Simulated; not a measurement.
The numbers below are computed, except where a source is named.
Neutral darmstadtium, 110 electrons, occupied as [Hg] 5f14 6p5.5 6d9 7s1 6f0.5 (fractional occupations, a model configuration).

Code: a radial shooting solver on a logarithmic mesh with Libxc functionals. Model: scalar-relativistic Kohn-Sham, LDA (Slater exchange, Perdew-Wang correlation), spin-unpolarised, spherical densities, point nucleus.

Energy parts (hartree):
| part | energy |
|---|---|
| total | -44778.9737 |
| kinetic | 59281.9655 |
| electron-nucleus | -119428.4338 |
| Hartree | 16007.0756 |
| exchange-correlation | -639.5810 |

Orbitals (lengths in bohr, moments of r in powers of bohr; r(90%) holds 90 % of the orbital's charge):
orbital  occ.  eigenvalue (hartree)  r(90%)
1s          2             -6765.627  0.0192
2s          2             -1365.369  0.0671
2p          6             -1031.984  0.0701
3s          2             -363.7627   0.163
3p          6             -274.7827   0.180
3d         10             -220.1296   0.171
4s          2             -102.7084   0.338
4p          6             -73.97391   0.382
4d         10             -53.18139   0.402
4f         14             -33.56120   0.396
5s          2             -26.14063   0.658
5p          6             -16.62827   0.767
5d         10              -9.12699   0.885
5f         14              -2.25663    1.14
6s          2              -4.60689    1.36
6p        5.5              -2.13633    1.75
6d          9              -0.37900    2.86
6f        0.5              -0.01055    36.1
7s          1              -0.44328    3.69
7p          0              -0.12550    6.02
7d          0              -0.01695    31.1

The highest occupied level is 6f at -0.287 eV. The configuration is held as typed, so some empty levels lie below it. Summed over all electrons, <r^2> = 465.8 bohr^2, which gives a Langevin (diamagnetic) susceptibility term of -369 x 10^-6 cm^3/mol. The density falls to 0.001 e/bohr^3 at r = 4.25 bohr.

Run on one thread of a shared host, so times are rough (Intel(R) Xeon(R) Platinum 8488C): 0.28 s of CPU time, 0.31 s wall, 17 iterations on 2728 mesh points.
